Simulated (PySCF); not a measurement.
Isomers of C6H8F3PS.

All values: PBE0/pcSseg-1 (PySCF) at GFN2-xTB geometries, gas phase, one conformer each.

(1) Rank by HOMO–LUMO gap, lowest first.
A. `[CH3:1][P@:2](=[S:3])([C:4]([F:5])=[C:6]([F:7])[F:8])[CH:9]1[CH2:10][CH2:11]1` with C1–P2–C4–F5 125°, C1–P2–C9–C10 -95°
B. `[CH3:1][CH:2]([CH3:3])[P@@:4]1(=[S:5])[CH:6]=[C:7]1[C:8]([F:9])([F:10])[F:11]` with C1–C2–P4–S5 61°
C. `[CH2:1]=[CH:2][C@@H:3]1[C@H:4]([C:5]([F:6])([F:7])[F:8])[CH2:9][P@@H:10]1=[S:11]` with C1–C2–C3–C4 -124°, C2–C3–C4–C5 32°, C3–C4–C9–P10 -20°, C4–C9–P10–S11 141°, C2–C3–P10–C9 100°
D. `[CH2:1]=[CH:2][P@:3](=[S:4])([CH:5]1[CH2:6][CH2:7]1)[C:8]([F:9])([F:10])[F:11]` with C1–C2–P3–S4 110°, C2–P3–C5–C6 97°

(2) Rank by the lowest Hirshfeld charge on any atom, lowest value first.
A. `[CH3:1][P@:2]1(=[S:3])[CH2:4][CH:5]=[C:6]([C:7]([F:8])([F:9])[F:10])[CH2:11]1` with C1–P2–C4–C5 -83°, P2–C4–C5–C6 -17°, C5–C6–C11–P2 17°, C1–P2–C11–C6 83°
B. `[CH2:1]=[CH:2][P@:3](=[S:4])([CH:5]1[CH2:6][CH2:7]1)[C:8]([F:9])([F:10])[F:11]` with C1–C2–P3–S4 110°, C2–P3–C5–C6 97°
C. `[CH2:1]=[CH:2][C@@H:3]1[C@H:4]([C:5]([F:6])([F:7])[F:8])[CH2:9][P@@H:10]1=[S:11]` with C1–C2–C3–C4 -124°, C2–C3–C4–C5 32°, C3–C4–C9–P10 -20°, C4–C9–P10–S11 141°, C2–C3–P10–C9 100°
D. `[F:1][C:2]([F:3])=[C:4]([F:5])[P:6]1[CH2:7][CH2:8][S:9][CH2:10][CH2:11]1` with C2–C4–P6–C7 65°, C4–P6–C7–C8 163°, P6–C7–C8–S9 -72°, C7–C8–S9–C10 63°, C8–S9–C10–C11 -62°

(3) Rank by dipole moment, lowest first.
A. `[CH2:1]=[CH:2][P@:3](=[S:4])([CH:5]1[CH2:6][CH2:7]1)[C:8]([F:9])([F:10])[F:11]` with C1–C2–P3–S4 110°, C2–P3–C5–C6 97°
B. `[CH3:1][CH:2]([CH3:3])[P@@:4]1(=[S:5])[CH:6]=[C:7]1[C:8]([F:9])([F:10])[F:11]` with C1–C2–P4–S5 61°
C. `[CH2:1]=[CH:2][C@@H:3]1[C@H:4]([C:5]([F:6])([F:7])[F:8])[CH2:9][P@@H:10]1=[S:11]` with C1–C2–C3–C4 -124°, C2–C3–C4–C5 32°, C3–C4–C9–P10 -20°, C4–C9–P10–S11 141°, C2–C3–P10–C9 100°
D. `[F:1][C:2]([F:3])=[C:4]([F:5])[P:6]1[CH2:7][CH2:8][S:9][CH2:10][CH2:11]1` with C2–C4–P6–C7 65°, C4–P6–C7–C8 163°, P6–C7–C8–S9 -72°, C7–C8–S9–C10 63°, C8–S9–C10–C11 -62°
E. `[CH3:1][P@:2]1(=[S:3])[CH2:4][CH:5]=[C:6]([C:7]([F:8])([F:9])[F:10])[CH2:11]1` with C1–P2–C4–C5 -83°, P2–C4–C5–C6 -17°, C5–C6–C11–P2 17°, C1–P2–C11–C6 83°

## Answers

(1) B (5.26 eV), D (5.76 eV), A (6.41 eV), C (6.60 eV).

(2) A (-0.328 e), C (-0.283 e), B (-0.270 e), D (-0.124 e).

(3) D (0.89 D), C (3.00 D), E (3.20 D), B (4.24 D), A (4.47 D).

All values together:

```
                             SMILES  μ (D)  HOMO (eV)  LUMO (eV)  lowest IAO charge (e)  highest IAO charge (e)  lowest Hirshfeld charge (e)  highest Hirshfeld charge (e)
C=C[C@@H]1[C@H](C(F)(F)F)C[P@@H]1=S   3.00      -7.03      -0.43             -0.529 (S)              +0.904 (P)                   -0.283 (S)                    +0.311 (P)
         C=C[P@](=S)(C1CC1)C(F)(F)F   4.47      -6.99      -1.24             -0.555 (S)              +1.048 (P)                   -0.270 (S)                    +0.313 (P)
                 FC(F)=C(F)P1CCSCC1   0.89      -6.59      -0.16             -0.438 (C)              +0.502 (C)                   -0.124 (C)                    +0.148 (P)
         C[P@]1(=S)CC=C(C(F)(F)F)C1   3.20      -6.76      -1.08             -0.655 (C)              +1.083 (P)                   -0.328 (S)                    +0.356 (P)
        CC(C)[P@@]1(=S)C=C1C(F)(F)F   4.24      -6.93      -1.66             -0.531 (S)              +1.016 (P)                   -0.278 (S)                    +0.312 (P)
         C[P@](=S)(C(F)=C(F)F)C1CC1   4.18      -6.92      -0.51             -0.653 (C)              +1.087 (P)                   -0.273 (S)                    +0.341 (P)
```

Conformers: `[CH2:1]=[CH:2][C@@H:3]1[C@H:4]([C:5]([F:6])([F:7])[F:8])[CH2:9][P@@H:10]1=[S:11]` with C1–C2–C3–C4 -124°, C2–C3–C4–C5 32°, C3–C4–C9–P10 -20°, C4–C9–P10–S11 141°, C2–C3–P10–C9 100°; `[CH2:1]=[CH:2][P@:3](=[S:4])([CH:5]1[CH2:6][CH2:7]1)[C:8]([F:9])([F:10])[F:11]` with C1–C2–P3–S4 110°, C2–P3–C5–C6 97°; `[F:1][C:2]([F:3])=[C:4]([F:5])[P:6]1[CH2:7][CH2:8][S:9][CH2:10][CH2:11]1` with C2–C4–P6–C7 65°, C4–P6–C7–C8 163°, P6–C7–C8–S9 -72°, C7–C8–S9–C10 63°, C8–S9–C10–C11 -62°; `[CH3:1][P@:2]1(=[S:3])[CH2:4][CH:5]=[C:6]([C:7]([F:8])([F:9])[F:10])[CH2:11]1` with C1–P2–C4–C5 -83°, P2–C4–C5–C6 -17°, C5–C6–C11–P2 17°, C1–P2–C11–C6 83°; `[CH3:1][CH:2]([CH3:3])[P@@:4]1(=[S:5])[CH:6]=[C:7]1[C:8]([F:9])([F:10])[F:11]` with C1–C2–P4–S5 61°; `[CH3:1][P@:2](=[S:3])([C:4]([F:5])=[C:6]([F:7])[F:8])[CH:9]1[CH2:10][CH2:11]1` with C1–P2–C4–F5 125°, C1–P2–C9–C10 -95°.

Run times: 6 timed runs behind this (PBE0/pcSseg-1 NMR shielding; inputs of 19 atoms) took 49 s to 2.7 min of wall time each (median 81 s), on one thread of Arm Neoverse V1 or Arm Neoverse V2 (where recorded). Some hosts were shared with other jobs, which can slow a run.
